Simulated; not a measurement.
`C[CH]([SiH3])[SnH3]` and `CC(F)[SiH3]` differ in one atom or group.

PBE0-D4/def2-TZVP geometries, multiplicity 1.

Elements past krypton have def2 core potentials.

```json
{"property": "size of the dipole moment (ωB97M-V/def2-TZVPP) / D", "`C[CH]([SiH3])[SnH3]`": "0.92"}
{"property": "HOMO energy (ωB97M-V/def2-TZVPP) / eV", "`C[CH]([SiH3])[SnH3]`": "-9.87"}
{"property": "LUMO energy (B3LYP/def2-TZVPP) / eV", "`C[CH]([SiH3])[SnH3]`": "-0.20"}
{"property": "LUMO energy (ωB97M-V/def2-TZVPP) / eV", "`C[CH]([SiH3])[SnH3]`": "1.43"}
{"property": "HOMO–LUMO gap (ωB97M-V/def2-TZVPP) / eV", "`C[CH]([SiH3])[SnH3]`": "11.31"}
{"property": "HOMO–LUMO gap (PBE0/def2-TZVPP) / eV", "`C[CH]([SiH3])[SnH3]`": "7.79"}
```

(1) What does the change do to each property? (Estimate.)

Results:

(1) The calculation gave: 
```tsv
property	`CC(F)[SiH3]`	shift
size of the dipole moment (ωB97M-V/def2-TZVPP) / D	1.69	0.77
HOMO energy (ωB97M-V/def2-TZVPP) / eV	-10.63	-0.76
LUMO energy (B3LYP/def2-TZVPP) / eV	0.30	0.50
LUMO energy (ωB97M-V/def2-TZVPP) / eV	2.10	0.67
HOMO–LUMO gap (ωB97M-V/def2-TZVPP) / eV	12.73	1.42
HOMO–LUMO gap (PBE0/def2-TZVPP) / eV	8.89	1.10
```

With PBE0 the HOMO falls by 0.58 eV and the LUMO rises by 0.52 eV, so the gap widens by about 1.10 eV. PBE moves the HOMO by -0.25 eV and ωB97M-V by -0.76 eV. Dipoles are sizes alone; their direction can turn.

B3LYP here is the variant with VWN-RPA as its local correlation; programs differ in this.

Positive LUMOs are unbound, so they and the gaps depend on the basis.

Wall times of runs on species here (11 to 14 atoms): PBE0-D4/def2-TZVPP single point (2 runs), 3 to 4.3 s each on 2 threads, plus one NVIDIA H100 GPU for one of the runs; PBE0-D4/def2-TZVP vibrational analysis, 3.2 min on 2 threads. They ran on AMD EPYC 7R13 or Arm Neoverse V1. The hosts and some GPUs were shared with other jobs. The program was a development build.
